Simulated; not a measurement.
Reaction (substitution at a C–C bond): `C#CCC[SiH3]` + `OC(O)=S` → `OC(=S)OC[SiH3]` + `C#CC`

Computed with an electronic-structure code on PBE0-D4/def2-TZVP structures; ΔE is electronic, products minus reactants. CCSD(T)/CBS adds triple-zeta CCSD(T) − MP2 to the extrapolated MP2 energy (def2 sets, frozen cores). This one scheme is used for every species. DFT in def2-TZVPP. Each species was taken in one conformer, which may not be the lowest.

`C#CCC[SiH3]`:

```xyz
13

C     0.956   -1.922   -2.314
C     0.847   -1.305   -1.290
C     0.685   -0.543   -0.063
C    -0.551    0.364   -0.086
Si   -0.775    1.358    1.492
H     1.058   -2.473   -3.219
H     0.625   -1.239    0.781
H     1.588    0.056    0.103
H    -0.485    1.055   -0.932
H    -1.448   -0.240   -0.254
H    -1.992    2.208    1.399
H    -0.914    0.446    2.661
H     0.407    2.233    1.723
```

`OC(O)=S`:

Z-matrix (Å, degrees):
```
C
O 1 1.320
S 1 1.626 2 124.4
O 1 1.335 2 110.7 3 -180.0
H 2 0.968 1 109.2 3 -180.0
H 4 0.966 1 106.9 2 -180.0
```

`OC(=S)OC[SiH3]`:

Z-matrix (Å, degrees):
```
C
O 1 1.440
Si 1 1.892 2 107.7
H 1 1.093 2 109.8 3 121.1
H 1 1.093 2 109.8 3 -121.0
C 2 1.315 1 119.9 3 179.4
H 3 1.483 1 109.9 2 60.8
H 3 1.483 1 109.9 2 -60.7
H 3 1.486 1 106.9 2 -179.9
S 6 1.633 2 123.1 1 -180.0
O 6 1.332 2 112.9 1 0.0
H 11 0.967 6 105.8 2 -180.0
```

`C#CC`:

```xyz
7

C     0.013    1.636    0.462
C     0.004    0.481    0.136
C    -0.007   -0.913   -0.258
H     0.022    2.660    0.751
H     0.699   -1.094   -1.071
H     0.270   -1.557    0.580
H    -1.001   -1.213   -0.600
```

CCSD(T)/CBS gives +52.1 kJ/mol.

(1) Another level gave +48.4 kJ/mol. Which?
A. PBE0-D4/def2-TZVPP
B. PBE/def2-TZVPP
C. MP2/def2-TZVPP
D. HF/def2-TZVPP

Largest T1 diagnostic among the species: 0.016.

## Answers

(1) B. PBE 48.4, HF/def2-TZVPP 44.1, MP2/def2-TZVPP 56.9, PBE0-D4 52.5 kJ/mol.

From PBE to PBE0 (25 % exact exchange), in def2-TZVPP and without D4, ΔE moves by +3.8 kJ/mol. In def2-TZVPP, CCSD(T) changes the Hartree–Fock value by +7.1 kJ/mol (the triples alone add −0.3 kJ/mol) and MP2 changes it by +12.8 kJ/mol.

CCSD(T)/CBS has its own doubt, a few kJ/mol and more with outer-core shells, so smaller differences from it don't rank the levels.

Wall-clock times of runs on species here (6 to 13 atoms): PBE0-D4/def2-TZVPP single point (4 runs), 0.75 to 3.2 s each on 2 to 4 threads, plus one NVIDIA H100 GPU for one of the runs; CCSD(T)/def2-TZVPP single point (4 runs), 5.5 s to 2.8 min each on 2 to 4 threads, plus one NVIDIA H100 GPU for one of the runs; PBE0-D4/def2-TZVP relaxation (4 runs), 4.9 to 20 s each on 2 to 4 threads, plus one NVIDIA H100 GPU for one of the runs; PBE0-D4/def2-TZVP vibrational analysis (2 runs), 21 to 34 s each on 2 to 4 threads. They ran on various AMD EPYC, Arm Neoverse and Intel Xeon processors. The hosts and some GPUs were shared, and the program was a development build.
